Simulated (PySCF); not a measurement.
Calculation: ωB97X-D3(BJ)/def2-TZVP // PBE0-D3(BJ)/def2-TZVP in PySCF. All species are isolated molecules in the gas phase. One relaxed conformer stands for a flexible species; it need not be the lowest. Delta-SCF ions had no search for a lower state. Excitations are Tamm–Dancoff values on a coarser integration grid. The basis has no diffuse functions, so Rydberg states are missing or too high.

Reference species (SMILES): `C/C=[SiH]/C` (neutral, multiplicity 1).

The T1 excitation (TDA) comes out as 2.87 eV and the vertical ionisation energy (Delta-SCF) is 7.78 eV. The HOMO–LUMO gap is 9.51 eV and the brightest of the four lowest singlets (TDA) comes out as 5.45 eV.

Changed species: `C=C[SiH2]C` (C–C–Si–C torsion 120°).

What does the change do to the T1 excitation (TDA), vertical ionisation energy (Delta-SCF), HOMO–LUMO gap and brightest of the four lowest singlets (TDA)?

the T1 excitation (TDA) goes up by 1.57 eV, to 4.44 eV; the vertical ionisation energy (Delta-SCF) increases by 2.36 eV, to 10.14 eV; the HOMO–LUMO gap rises by 2.54 eV, to 12.05 eV; the brightest of the four lowest singlets (TDA) increases by 2.23 eV, to 7.68 eV.
